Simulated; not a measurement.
Reactions of C₂H₇GeNO (`C=N[CH](O)[GeH3]`).

Gas-phase electronic energies from the program, PBE0-D4/def2-TZVP geometries. CBS: MP2 limit from def2 TZ/QZ plus the TZ coupled-cluster correction, frozen cores. This one scheme is used for every species, atoms too. For atomizations the MP2-based limit and the directly extrapolated one differ by several kJ/mol either way, and by 10 to 25 for some Ge, Se and Sn compounds, so smaller differences from it don't rank the levels. No spin–orbit coupling; open shells (•) take unrestricted orbitals. Spin–orbit coupling would lower the free atoms: a little for C, O; clearly for Ge. For Ge outer-core shells are correlated without core-valence functions, so the limit isn't a true one: a few kJ/mol of doubt a bond, and 10 to 20 or more in all where bonds break to atoms. Scalar relativity is left out up to krypton. Each species was taken in one conformer, which may not be the lowest.

| reaction | CCSD/CBS(def2) (kJ/mol) | HF/CBS(def2) (kJ/mol) | CCSD(T)/CBS(def2) (kJ/mol) |
| --- | --- | --- | --- |
| `C=N[CH](O)[GeH3]` + `N[SiH](F)F` → `F[SiH](F)[NH][GeH3]` + `C=NCO` | -39 | -60 | -36 |
| `C=N[CH](O)[GeH3]` → `C=C(N)[O][GeH3]` | -104 | -122 | -102 |
| `C=N[CH](O)[GeH3]` → 2 C• + Ge• + 7 H• + N• + O• | 4147 | 2892 | 4222 |
| `C=N[CH](O)[GeH3]` → `[GeH2]` + `C=NCO` | 136 | 97 | 144 |
| `C=N[CH](O)[GeH3]` + `OBF` → `FB[O][GeH3]` + `C=NCO` | -53 | -85 | -50 |

Largest T1 diagnostic: 0.013, for `OBF`.

Wall-clock times of runs on species here (3 to 12 atoms): PBE0-D4/def2-TZVP relaxation (8 runs), 2.7 to 48 s each; PBE0-D4/def2-TZVP vibrational analysis (6 runs), 3 s to 2.6 min each. They ran on 2 to 4 threads of various AMD EPYC, Arm Neoverse and Intel Xeon processors (where recorded). Some hosts were shared, so the times are rough. The program was a development build.
